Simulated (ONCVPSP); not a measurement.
Building the ONCV potential for Es (LDA (Perdew-Wang 92), non-relativistic).

einsteinium, optimised norm-conserving Vanderbilt (ONCV), made with ONCVPSP 4.0.1 (LDA (Perdew-Wang 92), non-relativistic). Core [Xe] 4f14 5d10, reference 5f10 6s2 6p6 (charge +3). Waves: 6s: rc 1.80 bohr, ncon 4, nbas 7, qcut 3.3 1/bohr, 2 projectors, debl 3.1 Ha; 6p: rc 2.00 bohr, ncon 3, nbas 6, qcut 7.1 1/bohr, 1 projector; d scattering state at 0.36 Ha: rc 2.10 bohr, ncon 3, nbas 6, qcut 5 1/bohr, 3 projectors, debl 2.3 Ha; 5f: rc 1.15 bohr, ncon 4, nbas 8, qcut 17.9 1/bohr, 2 projectors, debl 1.2 Ha. Local part: polynomial inside 1.00 bohr (lpopt 4, dvloc0 0 Ha). Core correction: Teter function, fcfact 2.75, rcfact 1.6.

In the d channel the program set the typed energies aside and used 0.050, 2.350, 4.650 Ha. In the f channel the program set the typed energies aside and used -1.551, 0.250 Ha.

All-electron outer shells of the reference configuration (LDA (PZ), non-relativistic, ld1.x):

| shell | level (eV) | outermost node (bohr) | outermost maximum (bohr) |
| --- | --- | --- | --- |
| 6p | -48.88 | 0.82 | 1.50 |
| 5f | -42.20 | 0.37 | 0.81 |

Question: Does the generator finish with these settings?

Answer: Yes, a potential is produced and its reference levels are reproduced.

Question: Estimate the cutoffs (Ha) at which the residual kinetic energy of the hardest occupied pseudo-wave falls to 1 and 0.1 mHa per electron.

Answer: 96 Ha and 112 Ha.

Question: Does the potential have ghost states?

Answer: Ghosts flagged at negative energy: s at -148.1 eV, p at -120.1 eV; GHOST(+) flagged for d at 234.9 eV. A true bound ghost makes a file unfit for plane-wave use.

Question: Which valence shell sets the plane-wave cutoff?

Answer: 5f: 96 Ha for 1 mHa per electron, against 36 Ha for 6s.

Question: Tests: 5f11 6s2 6p6 7s2; 5f11 6s2 6p6 7s1; 5f11 6s2 6p6; 5f10 6s2 6p6 6d1 7s2. Which has the largest error in its energy relative to the reference configuration, and how large is it?

Answer: 5f11 6s2 6p6 7s2, with -123 meV (all-electron minus pseudo) on -50.20 eV.

The ONCVPSP run behind this took 7.3 s (wall time) on one thread (processor not recorded).
